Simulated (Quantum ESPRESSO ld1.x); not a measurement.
No2+, 100 electrons, occupied as [Rn] 5f13 6d1 (not the ground configuration). All-electron calculation, scalar-relativistic Kohn-Sham, LDA (Slater exchange, VWN5 correlation), spin-polarised, spherical densities, point nucleus; open shells are filled with parallel spins first. Program: ld1.x of Quantum ESPRESSO 7.5.

Normalised radial functions P(r) = r R(r), r in bohr:

```
   r/bohr * 6s down, o 6d up, + 6d down (the largest magnitude, 1.04, reaches the edge; | marks zero, & curves that meet)
 0.001979                             &  *
 0.002704                             &   *
 0.003665                             &   *
 0.005007                             &   *
  0.00684                             &  *
  0.00927                             & *
  0.01266                             &
   0.0173                          *  &
  0.02345                        *    |&
  0.03203                       *     |&
  0.04376                          *  | &
  0.05931                             | *&
  0.08103                             |   &   *
   0.1107                             | &   *
     0.15                          * &|
    0.205                  *     &    |
     0.28                         &   |
   0.3795                             | &          *
   0.5184                             |      &     *
   0.7082                    *        |    &
   0.9599  *                       &  |
    1.311   *            &            |
    1.791           &    *            |
    2.428            &            *   |
    3.317                 &          *|
    4.531                       &     *
    6.141                           & *
     8.39                             &
```

6s down: eigenvalue -83.620 eV, 5 radial nodes at r = 0.0125, 0.0531, 0.137, 0.300, 0.635 bohr, <r> = 1.19 bohr, 90 % of the charge inside 1.69 bohr. 6d up: eigenvalue -15.200 eV, 3 radial nodes at r = 0.135, 0.351, 0.871 bohr, <r> = 2.46 bohr, 90 % of the charge inside 3.74 bohr. 6d down (empty): eigenvalue -14.425 eV, 3 radial nodes at r = 0.135, 0.351, 0.871 bohr, <r> = 2.48 bohr, 90 % of the charge inside 3.78 bohr.

Cost: the calculation behind this took 0.99 s on one thread (processor not recorded).
